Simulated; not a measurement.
The numbers below are computed, except where a source is named.
All-electron atom: Sc17+ in [He] 2s2 (the NIST ground configuration).

Level of theory: non-relativistic Kohn-Sham, PBE, spin-polarised, spherical densities, point nucleus (a radial shooting solver on a logarithmic mesh with Libxc functionals).

Energy parts (Ry):
total: -1038.05887
kinetic: 1037.84692
electron-nucleus: -2138.71136
Hartree: 95.92491
exchange-correlation: -33.11934

Orbitals (lengths in bohr, moments of r in powers of bohr):
| orbital | occ. | eigenvalue (Ry) | <r> |
|---|---|---|---|
| 1s | 2 | -389.5424 | 0.07306 |
| 2s | 2 | -86.09555 | 0.3079 |
| 2p | 0 | -82.88432 | 0.2637 |
| 3s | 0 | -36.03662 | 0.7161 |
| 3d | 0 | -34.21137 | 0.5805 |

The highest occupied level is 2s at -1171.4 eV. The density falls to 0.001 e/bohr^3 at r = 0.90 bohr. The electron density at the nucleus is 6316 e/bohr^3. Virial ratio -V/T = 2.00020.

Run time: the run behind this took 0.06 s (wall time) on one thread (processor not recorded).
